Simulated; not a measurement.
Results of a calculation; reference values are marked as such.
Removal energies from the radon ion Rn13+, [Xe] 4f14 5d5, by Delta-SCF beside the eigenvalue of the level emptied. Code: a radial shooting solver on a logarithmic mesh with Libxc functionals. Model: non-relativistic Kohn-Sham, PBE, spin-polarised, spherical densities, point nucleus. Open shells are filled with parallel spins first.

\begin{tabular}{lrrr}
removed from & final configuration & Delta-SCF (eV) & -eigenvalue (eV) \\ \hline
5d & [Xe] 4f14 5d4 & 272.20 & 260.70 \\
5p & [Kr] 4d10 4f14 5s2 5p5 5d5 & 340.72 & 328.66 \\
5s & [Kr] 4d10 4f14 5s1 5p6 5d5 & 383.64 & 371.15 \\
4f & [Xe] 4f13 5d5 & 492.18 & 469.89 \\
\end{tabular}

Cost: 5 timed runs behind this needed 0.24 to 0.33 s of wall time each (median 0.27 s), on one thread (processor not recorded).
